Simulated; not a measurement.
The numbers below are computed, except where a source is named.
The thorium ion Th31+, 59 electrons, occupied as [Ar] 3d10 4s2 4p4 4d10 4f13 5s2 (not the ground configuration). Level of theory: scalar-relativistic Kohn-Sham, SCAN, spin-unpolarised, spherical densities, finite nucleus; meta-GGA in the generalised Kohn-Sham scheme; Fermi nuclear charge, rms radius 5.7848 fm (a radial shooting solver on a logarithmic mesh with Libxc functionals). Some entries of the table are withheld. Estimate them.

| orbital | occ. | eigenvalue (Ry) | <r> (bohr) | <r^2> (bohr^2) |
|---|---|---|---|---|
| 1s | 2 | -8161.522 | 0.01410 | 0.0002786 |
| 2s | 2 | -1574.754 | 0.05917 | 0.004166 |
| 2p | 6 | -1330.261 | 0.05482 | 0.003683 |
| 3s | 2 | (1) | 0.1523 | 0.02657 |
| 3p | 6 | -378.9514 | 0.1560 | 0.02823 |
| 3d | 10 | -317.3057 | 0.1417 | 0.02346 |
| 4s | 2 | -161.8384 | 0.3263 | 0.1199 |
| 4p | 4 | -138.7928 | 0.3476 | 0.1369 |
| 4d | 10 | -114.9793 | 0.3565 | 0.1456 |
| 4f | 13 | -90.00416 | 0.3440 | (2) |
| 5s | 2 | -78.25427 | 0.6194 | 0.4269 |

Answer. 
(1) 3s eigenvalue (Ry): -447.6310
(2) 4f <r^2> (bohr^2): 0.1364

Timing: the calculation behind this took 0.14 s of wall time on one thread (processor not recorded).
